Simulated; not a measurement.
Geometry (Å), basis def2-TZVPD:
```xyz
1

Se     0.00000     0.00000     0.00000
```

Output of a run of the program:

```
Functional definition: wB97M-V
integrals: 0.01 GiB planned
358 factors; integrals over basis functions are off by at most 7.2e-5 eV
integrals: 0.05 GiB planned
85 factors; integrals over basis functions are off by at most 7.7e-5 eV
mean field: 0.25 GiB planned
mean field evaluation 1: about -65334.5522 eV, gradient 5.8e0 eV
mean field evaluation 2: about -65334.5533 eV, gradient 5.8e0 eV
mean field evaluation 4: about -65334.6388 eV, gradient 1.3e-1 eV
mean field evaluation 8: about -65334.6396 eV, gradient 2.5e-3 eV
mean field evaluation 16: about -65321.2239 eV, gradient 2.0e1 eV
mean field evaluation 32: about -65334.6377 eV, gradient 9.1e-2 eV
mean field -65334.63957932 eV, -2401.0037191309 hartree, gradient 2.0e-5 eV, S^2 3.750489; 2 other end points of the search recorded, 0 dependent functions left out
reference -65334.63960291 eV, -2401.0037199975 hartree; 18, 15 occupied and 39, 42 virtual orbitals, 358 factors
Total energy: -65334.63960291 eV, -2401.0037199975 hartree
```

Write an input that produces this run.

One answer among several that fit: 
Input:
```yaml
crystal:
  periodic: [false, false, false]
  atoms:
    - {symbol: Se, position_ang: [0.00000000, 0.00000000, 0.00000000]}
basis:
  gaussian:
    orbitals: def2-TZVPD
hamiltonian:
  xc: {name: wB97M-V}
total_charge: 1
magnetization: {spin_polarized: true, initial_magnetization: 3}
scf: {lower_state_search: full}
```
